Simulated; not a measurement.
Numerical settings for neutral radon, [Rn]. Method: scalar-relativistic Kohn-Sham, r2SCAN, spin-polarised, spherical densities, finite nucleus; meta-GGA in the generalised Kohn-Sham scheme; Fermi nuclear charge, rms radius 5.6915 fm; computed with a radial shooting solver on a logarithmic mesh with Libxc functionals. The defaults (mesh step 0.008 in ln r, mesh end at 40 bohr or more with all orbitals vanishing there, Anderson mixing 0.5 over 9 steps, residual threshold near 1e-9 with the energy settled to 1e-9 hartree or 1e-11 of itself, here a cap of 56 iterations) give E = -23550.210 hartree and 6p at -8.047 eV in 10 iterations. Run on one thread of a shared host, so times are rough (Intel(R) Xeon(R) Platinum 8488C): 0.27 s of CPU time, 0.27 s wall, 10 iterations on 2440 mesh points. One setting is changed at a time: mesh step in ln r 0.003; mesh step in ln r 0.02; mesh step in ln r 0.012; mesh end (bohr) 2; mesh end (bohr) 1; residual threshold 1e-16; residual threshold 0.1; mixing 1.5; linear mixing, mixing 0.8; linear mixing, mixing 0.05; mixing history 3; iteration cap 8. Which runs fail to converge, and which converge to a wrong energy?

Answer. Not converged within the cap: residual threshold 1e-16; linear mixing, mixing 0.05; iteration cap 8. Settled on a wrong energy, with an occupied level pushed above zero by the early mesh end: mesh end (bohr) 2 (+24.5 hartree); mesh end (bohr) 1 (+472 hartree). Apart from these: no run marked as converged misses the energy by more than 1 mhartree.
